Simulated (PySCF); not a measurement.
The multiplicity is imposed and other spin states were not computed.

Cartesian coordinates (Å):
```xyz
19

Sc    -0.0086     0.0009    -0.0144
O     -0.0438     0.2875    -2.1247
H      0.7174     0.4752    -2.7133
H     -0.8245     0.2589    -2.7168
O     -0.3011     2.0913     0.2711
H     -0.3976     2.7794    -0.4206
H     -0.3702     2.5725     1.1224
O      0.2868    -2.0884    -0.3026
H      0.3588    -2.5679    -1.1546
H      0.3793    -2.7780     0.3881
O      2.1004     0.2989    -0.0119
H      2.7984    -0.3817    -0.1148
H      2.5823     1.1463     0.0917
O     -2.1179    -0.2929    -0.0186
H     -2.6015    -1.1388    -0.1264
H     -2.8144     0.3888     0.0876
O      0.0291    -0.2811     2.0963
H      0.8107    -0.2526     2.6873
H     -0.7314    -0.4681     2.6861
```
Charge +3, spin multiplicity 1.

Problem. What is the computed HOMO–LUMO gap, total energy, LUMO, charge on the central atom (Mulliken), HOMO and charge on the central atom (meta-Löwdin) (TPSSh-D3(BJ)/def2-TZVP // r2SCAN-D4/def2-SVP in PySCF 2.14.0)?

Solution. 
```json
{
 "HOMO–LUMO gap": "6.97 eV",
 "total_energy": "-1218.6464 Ha",
 "LUMO": "-15.54 eV",
 "charge on the central atom (Mulliken)": "1.59 e",
 "HOMO": "-22.50 eV",
 "charge on the central atom (meta-Löwdin)": "1.54 e"
}
```
